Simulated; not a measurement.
Coulomb parameter of the 5f shell of neutral americium in the model configuration [Rn] 5f6 7s2 7p1, as a second difference U = [E(n + 0.25) + E(n - 0.25) - 2 E(n)] / (0.25)^2 with all orbitals relaxed. "Bare": the charge of the atom changes with n. "Screened": the 7p shell takes up the change at fixed total charge, which measures U(5f,5f) + U(7p,7p) - 2 U(5f,7p). Calculated with a radial shooting solver on a logarithmic mesh with Libxc functionals: scalar-relativistic Kohn-Sham, PBE, spin-unpolarised, spherical densities, finite nucleus; Fermi nuclear charge, rms radius 5.9048 fm. Estimate both.

Answer. U(bare) = 10.826 eV, U(screened by 7p) = 5.462 eV, against the Slater integral F0(5f,5f) = 19.663 eV with frozen orbitals. The step up makes a negative ion, whose loosely bound charge lowers the bare value.

Cost: 5 timed runs behind this needed 0.18 s of wall time each, on one thread (processor not recorded).
